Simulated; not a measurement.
Isolated molecules relaxed with PBE0-D4/def2-TZVP; ΔE leaves out vibrations. CCSD(T)/CBS is the MP2 limit (def2-TZVPP, def2-QZVPP) plus CCSD(T) − MP2 in def2-TZVPP, frozen cores. Functionals use def2-TZVPP. B3LYP here is the variant with VWN-RPA as its local correlation; programs differ in this. Elements past krypton have def2 core potentials. For Br, Sn outer-core shells are correlated without core-valence functions, which leaves a few kJ/mol of doubt a bond. Scalar relativity is left out up to krypton.

Reaction (substitution at a C–Sn bond): `F[CH]([SiH3])[SnH3]` + HBr → `FC([SiH3])Br` + `[SnH4]`

`F[CH]([SiH3])[SnH3]`:

Cartesian coordinates in Å:
```
F 0.353 -1.970 -0.109
C 0.590 -0.588 -0.081
Si 0.008 0.201 -1.692
Sn -0.368 0.225 1.700
H 1.669 -0.441 0.042
H 0.698 -0.390 -2.867
H 0.323 1.653 -1.601
H -1.459 0.025 -1.840
H -2.059 0.200 1.487
H 0.167 1.830 1.933
H 0.078 -0.745 3.029
```

HBr:

Z-matrix (Å, degrees):
```
Br
H 1 1.420
```

`FC([SiH3])Br`:

Cartesian coordinates in Å:
```
F -0.644 -1.379 1.191
C -0.788 -0.253 0.433
Si 0.881 0.331 -0.273
Br -1.987 -0.629 -1.061
H -1.316 0.495 1.027
H 1.805 0.587 0.862
H 0.637 1.583 -1.027
H 1.413 -0.735 -1.151
```

`[SnH4]`:

```xyz
5

Sn    0.000    0.000    0.000
H    -0.353   -1.638   -0.308
H    -0.996    0.987   -0.968
H     1.635    0.307   -0.369
H    -0.286    0.343    1.644
```

```json
{"level": "B3LYP-D4", "ΔE (kJ/mol)": "18.9", "difference from CCSD(T)/CBS": "-7.4"}
{"level": "B2PLYP", "ΔE (kJ/mol)": "17.8", "difference from CCSD(T)/CBS": "-8.5"}
{"level": "PBE", "ΔE (kJ/mol)": "14.6", "difference from CCSD(T)/CBS": "-11.7"}
{"level": "PBE0", "ΔE (kJ/mol)": "16.1", "difference from CCSD(T)/CBS": "-10.2"}
{"level": "B3LYP", "ΔE (kJ/mol)": "15.5", "difference from CCSD(T)/CBS": "-10.8"}
{"level": "MP2/def2-TZVPP", "ΔE (kJ/mol)": "22.5", "difference from CCSD(T)/CBS": "-3.8"}
{"level": "CCSD/def2-TZVPP", "ΔE (kJ/mol)": "21.9", "difference from CCSD(T)/CBS": "-4.4"}
{"level": "CCSD(T)/def2-TZVPP", "ΔE (kJ/mol)": "21.7", "difference from CCSD(T)/CBS": "-4.6"}
{"level": "SCS-MP2/def2-QZVPP", "ΔE (kJ/mol)": "23.1", "difference from CCSD(T)/CBS": "-3.2"}
{"level": "HF/CBS(def2)", "ΔE (kJ/mol)": "13.7", "difference from CCSD(T)/CBS": "-12.6"}
{"level": "CCSD(T)/CBS", "ΔE (kJ/mol)": "26.3", "difference from CCSD(T)/CBS": "0"}
```

Largest T1 diagnostic among the species: 0.013.

The D4 term adds +3.4 kJ/mol with B3LYP and +2.2 kJ/mol with PBE0; it sums over pairs of atoms, weighted by their polarisabilities, and B3LYP, whose exchange is more repulsive, gets the larger term. In def2-TZVPP, CCSD(T) changes the Hartree–Fock value by +9.0 kJ/mol (the triples alone add −0.2 kJ/mol) and MP2 changes it by +9.8 kJ/mol.

CCSD(T)/CBS has its own doubt, a few kJ/mol and more with outer-core shells, so smaller differences from it don't rank the levels.

Wall times of runs on species here (2 to 11 atoms): PBE0-D4/def2-TZVPP single point (4 runs), 0.5 to 2.6 s each on 2 to 4 threads; B3LYP-D4/def2-TZVPP single point (4 runs), 0.55 to 4.1 s each on 2 to 4 threads; CCSD(T)/def2-QZVPP single point (2 runs), 3.9 to 6.5 s each on 2 threads, plus one NVIDIA H100 GPU for one of the runs; MP2/def2-QZVPP single point (2 runs), 16 to 17 s each on 4 threads; PBE0-D4/def2-TZVP vibrational analysis (3 runs), 3.5 s to 6.5 min each on 2 to 4 threads; CCSD(T)/def2-TZVPP single point (4 runs), 0.89 s to 2.8 min each on 2 to 4 threads. They ran on various AMD EPYC and Arm Neoverse processors (where recorded). Some hosts and some GPUs were shared, so the times are rough. The program was a development build.
